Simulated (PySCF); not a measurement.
**Adding and removing an electron: BAt**

RHF-SCS-MP2; basis B cc-pVDZ, At cc-pVDZ-PP with ECP60; scalar-relativistic core potentials; PySCF 2.14. Neutral (RHF): singlet (closed shell), Re = 2.249 Å, ωe = 541 cm⁻¹, De = 2.99 eV.

BAt⁺ (UHF): doublet (σ ↑), Re = 2.061 Å, ωe = 767 cm⁻¹. The energies at the minima are -286.11890 hartree for BAt and -285.79711 for BAt⁺.

Work out the adiabatic ionisation energy, without and with harmonic zero-point energies (1 hartree = 27.2114 eV, 1 eV = 8065.5 cm⁻¹), and the change of the bond length.

At SCS-MP2: 0.32179 hartree = 8.756 eV between the minima; the zero-point term (767.0 − 541.0)/2 cm⁻¹ = +0.014 eV makes it 8.770 eV. Re changes by -18.8 pm against the neutral. The electron leaves a σ orbital, and the shorter bond of the ion fits an antibonding orbital, or a change in how ionic the bond is.

Correlated steps freeze 5 core orbitals. Correlated levels converge slowly with the basis: in double zeta they bind strong bonds too weakly, by up to about 1 eV, and carry superposition errors of some tenths. Spin–orbit coupling is left out, which matters for elements this heavy, above all for dissociation energies. Where the molecule has an RHF reference, its open-shell atoms are computed with UHF. States were picked by a PBE0 search and need not be the measured ground states.

Neutral and ion stand on different kinds of reference determinant, which adds to the error of the difference.
